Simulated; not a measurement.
A geometry optimisation was started from the structure below. Trisilane (intended: SMILES [SiH3][SiH2][SiH3]), all coordinates scaled by 1.25.

```xyz
11

Si     2.2919     0.9000    -0.0613
Si     0.2319    -1.1337    -0.1354
Si    -2.4540    -0.0849     0.1576
H      4.0058     0.2746    -0.2168
H      2.0576     2.1128    -1.4126
H      2.2239     1.8416     1.5084
H      0.5496    -2.4034     1.1608
H      0.3552    -2.1081    -1.6941
H     -2.8290     1.1306    -1.1608
H     -2.6401     0.8041     1.7480
H     -3.7928    -1.3339     0.1061
```
Charge 0, spin multiplicity 1.

Method: PBE/def2-TZVP, restricted as run.

After 11 energy evaluations the energy has fallen by 148.6 kcal/mol and the intended bonds are there. Against the start: Newly counted as bonds: Si1–Si2 (2.90 → 2.35 Å), Si1–H4 (1.83 → 1.50 Å), Si1–H5 (1.83 → 1.50 Å), Si1–H6 (1.83 → 1.50 Å), Si2–Si3 (2.90 → 2.35 Å), Si2–H7 (1.84 → 1.50 Å), Si2–H8 (1.84 → 1.50 Å), Si3–H9 (1.83 → 1.50 Å), and likewise Si3–H10 and Si3–H11. The end point (C2v): minimum.

Final geometry:
```xyz
11

Si     1.8301     0.7417    -0.0459
Si     0.1890    -0.9383    -0.1096
Si    -1.9706    -0.0441     0.1273
H      3.2016     0.1592    -0.1894
H      1.6082     1.7186    -1.1581
H      1.7594     1.4801     1.2542
H      0.4426    -1.9236     0.9924
H      0.2823    -1.6752    -1.4127
H     -2.2466     0.9315    -0.9738
H     -2.0886     0.6728     1.4360
H     -3.0074    -1.1229     0.0795
```

Bonds are judged by distance (1.2 times the sum of covalent radii, 1.32 for bridging hydrogen, 1.5 where pieces are held stiffly; atoms across a flat four-ring of two O, N, S or halogen bridges, and doubly bridged s-block atoms, are not joined).
